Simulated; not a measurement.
**How the barrier moves along a series**

1,2-elimination: in every member these bonds form or tighten: H–O; these break or loosen: C–H, O–Si. Only the spectator groups change.

Gas-phase electronic energies, without zero-point energy, by CCSD(T) at an estimated basis limit (MP2 extrapolated from triple and quadruple zeta, plus CCSD(T) − MP2 in triple zeta); the program, def2-TZVPP and QZVPP, frozen cores, on PBE0-D4/def2-TZVP structures. Extrapolation: Hartree–Fock as exp(−7.88 √X), correlation as X^−2.97. All energies, in eV, count from the reactant; the end structure is reached by relaxing down from the saddle. Brackets give SMILES, or, where every atom is bracketed, only which atoms are joined. Steps whose reference was doubtful or whose search ended elsewhere are left out.

| reactants | products | saddle | end structure | saddle by PBE0-D4/TZ |
| --- | --- | --- | --- | --- |
| CH₅ClOSi ([CH3][SiH]([OH])[Cl]) | CH₃ClSi ([CH2][SiH][Cl]) + H₂O, still joined by a dative O–Si bond | 3.387 | 3.284 | 3.276 |
| CH₄F₂OSi ([CH3][Si]([OH])([F])[F]) | CH₂F₂Si ([CH2][Si]([F])[F]) + H₂O, still joined by a dative O–Si bond | 3.621 | 3.538 | 3.490 |
| C₂H₈OSi (C[SiH](C)O) | C₂H₆Si (C=[SiH]C) + H₂O | 3.282 | 3.166 | 3.173 |
| C₂H₈OSi (CO[SiH2]C) | CH₄Si ([CH2][SiH2]) + CH₄O ([CH3][OH]), still joined by a dative O–Si bond | ? | 3.015 | 3.031 |
| CH₈OSi₂ ([CH3][SiH]([OH])[SiH3]) | CH₆Si₂ ([CH2][SiH][SiH3]) + H₂O | 3.152 | 2.923 | 3.049 |

Fit a straight line of the saddle against the PBE0-D4 saddle to the 4 complete rows, and use it to predict the missing value.

Means: x̄ = 3.247, ȳ = 3.361. Σ(x − x̄)(y − ȳ) = 0.1112 and Σ(x − x̄)² = 0.1046, so the slope is 1.063 (correlation 1.00). For x = 3.031: y = 3.361 + 1.063 × (3.031 − (3.247)) = 3.131 eV. The calculation gives 3.112 eV, so the line misses by 0.019 eV (this x lies outside the fitted range).

With the table complete, does the saddle's height follow the energy of the end structure?

Yes: it rises by about 0.8 eV for each eV by which the end lies higher (correlation 0.98 over 5 members).

How do the PBE0-D4 saddles lie against the coupled-cluster estimate?

All lower, by 0.081 to 0.131 eV.

The T1 diagnostic stays at or below 0.015.

For scale, one of the runs: CCSD(T)/def2-TZVPP, 258 basis functions, launched by `dft run in.yaml --threads 4 --pin off --events-out ev --progress --plain --max-ram 9574MiB`. The run took 120 s on 4 CPU threads of an Arm Neoverse V2 (shared host), with 5.6 GiB of host memory at its peak.
